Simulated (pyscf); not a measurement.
This saddle point was located with ωB97X-D3(BJ)/def2-SVP in PySCF.

```xyz
7

F     -0.3449    -0.9302    -2.4287
C     -0.6756     0.1401    -1.6876
H     -1.1104     0.9679    -2.2504
C     -0.4396     0.1602    -0.3802
C     -0.2765    -0.1240     0.9402
H     -0.9009     1.0271     0.3192
H      0.6910     0.2823     1.3026
```
Charge 0, spin multiplicity 1.

Surface: singlet, charge 0. Lowest wavenumbers (cm⁻¹): 528i, 278, 386, 570, 720.

Problem. Which two sides does it connect, and which bonds change?

Solution. `[CH2]=[C]=[CH][F]` ⇌ `[CH][CH]=[CH][F]` [singlet], a hydrogen shift read from left to right: C–H broken and C–H formed. At CCSD(T)/def2-TZVPP + ΔMP2(QZVPP) it lies +71.4 kcal/mol from the left side and +20.6 kcal/mol from the right (each side as separated species at their lowest minima found). On the product side the descent ends in a point that may be a rotor saddle (no frequency run), 5.7 kcal/mol over the lowest minimum found and 14.8 kcal/mol under the saddle at ωB97X-D3(BJ)/def2-TZVP. This is the saddle that the search found; another between the same sides may lie lower. The restricted singlet of the carbene on the right is unstable towards spin polarisation, so its energy is less safe; that of the saddle is stable. The CCSD(T) − MP2 part came from the unnamed code, without density fitting, on the same reference.
